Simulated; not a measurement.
A nudged elastic band was laid between two geometries of CH$_{7}$GaO (10 atoms, charge 0, multiplicity 1).

The calculation used an electronic-structure code, RKS r2SCAN-D4/def2-SVP.

- movable images: 9
- climbing image: yes
- spring: 5.0 eV/Å²
- optimiser: quadratic models (default)
- start path: through a guess of the saddle point
- force threshold: 0.05 eV/Å
- iteration limit: 57
- end points: relaxed

Initial state:

```xyz
10
Properties=species:S:1:pos:R:3
Ga 0.323 -1.632 -0.126
H 1.746 -1.950 -0.717
H -0.965 -1.919 -0.977
H 0.170 -1.560 1.444
H 1.318 0.795 -0.251
O 0.431 0.473 -0.465
C -0.555 1.299 0.163
H -0.474 1.258 1.261
H -0.463 2.336 -0.192
H -1.532 0.900 -0.139
```

Final state:

```xyz
10
Properties=species:S:1:pos:R:3
Ga -0.095 -1.370 0.416
H 2.025 -1.019 -1.315
H -0.987 -1.730 -0.814
H 0.749 -2.273 1.353
H 1.925 -0.411 -0.868
O -0.082 0.350 0.903
C -0.744 1.382 0.221
H -1.351 1.976 0.929
H -0.017 2.073 -0.246
H -1.422 1.021 -0.579
```

(1) What changes between the two ends?

(2) What energy profile does the band end with?

(3) What is the geometry of the highest image?

The band took 30 iterations and roughly 20 core-minutes.

Results:

(1) Bonds broken: Ga1–H2, H5–O6. Bonds formed: H2–H5. CH7GaO becomes CH5GaO + H2.

(2) The forces met the threshold. The highest image is number 5 of 0 to 10, 92.5 kJ/mol above the first end and 67.3 kJ/mol above the last; the last end lies 25.2 kJ/mol above the first. The profile has 2 maxima (images 2, 5) with wells between them (image 3): this band takes more than one step, which may be the mechanism or a detour left from its start path. A vibrational analysis at the climbing image gives one clearly imaginary mode, 1037i cm⁻¹: a first-order saddle point. The orbitals stay closed-shell, which can raise the energy where a bond breaks towards radicals; this wasn't checked here.

```
image  path coordinate (Å)  energy (kJ/mol)  Ga1–H2 (Å)  H5–O6 (Å)  H2–H5 (Å)
    0                 0.00              0.0        1.57       0.97       2.82
    1                 0.88              1.7        1.57       0.97       2.98
    2                 1.75              4.0        1.58       0.97       2.58
    3                 2.63              1.2        1.58       0.97       2.63
    4                 3.51              9.7        1.59       0.97       2.04
    5                 4.39             92.5        1.84       1.35       0.97
    6                 4.88             53.0        2.15       1.84       0.79
    7                 5.36             30.3        2.48       2.32       0.76
    8                 5.85             26.4        2.68       2.67       0.76
    9                 6.34             25.4        2.71       2.78       0.76
   10                 6.83             25.2        2.76       2.78       0.76
```

(3) 
```xyz
10
Properties=species:S:1:pos:R:3
Ga 0.098 -1.495 0.246
H 1.290 -1.013 -1.074
H -1.282 -1.709 -0.439
H 0.880 -2.355 1.272
H 1.123 -0.199 -0.565
O 0.499 0.408 0.464
C -0.453 1.382 0.096
H -1.322 1.360 0.780
H 0.002 2.385 0.154
H -0.833 1.234 -0.935
```

Time of the run: 10 min on 2 threads of Arm Neoverse V2 (shared host), peak memory 0.15 GiB.
